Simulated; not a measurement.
Ru II, configuration [Ar] 3d10 4s2 4p4 4d9 (not the ground configuration).

All-electron calculation, scalar-relativistic Kohn-Sham, OLYP, spin-unpolarised, spherical densities, finite nucleus; Fermi nuclear charge, rms radius 4.4809 fm. Program: a radial shooting solver on a logarithmic mesh with Libxc functionals.

Energy parts (eV):
| part | energy |
|---|---|
| total | -123245.038 |
| kinetic | 127443.586 |
| electron-nucleus | -296841.699 |
| Hartree | 49824.173 |
| exchange-correlation | -3671.099 |

Orbitals (lengths in bohr, moments of r in powers of bohr; r(max) is where P^2 peaks):
orbital  occ.  eigenvalue (eV)   <1/r>      <r^4>   r(max)      <r>
1s          2        -21949.35   45.86  5.912e-06  0.02172  0.03344
2s          2        -3169.427   10.37   0.001075   0.1229   0.1457
2p          6        -2840.689   10.06  0.0007699  0.09823   0.1269
3s          2        -568.7794   3.598    0.05283   0.3616   0.4023
3p          6        -460.6202   3.427    0.05738   0.3548   0.4024
3d         10        -286.6474   3.201    0.05874   0.3006   0.3831
4s          2         -86.7418   1.354      2.030   0.9107    1.012
4p          4         -56.5132   1.210      3.213   0.9769    1.116
4d          9         -14.1129  0.8668      18.02    1.184    1.556

The highest occupied level is 4d at -14.113 eV. The density falls to 0.001 e/bohr^3 at r = 3.79 bohr. The electron density at the nucleus is 1.124e+05 e/bohr^3 (large components only). Summed over all electrons, <r^2> = 37.98 bohr^2, which gives a Langevin (diamagnetic) susceptibility term of -30.1 x 10^-6 cm^3/mol.

Timing: the run behind this took 0.09 s on one thread of Arm Neoverse V2. The host was shared, so the time is rough.
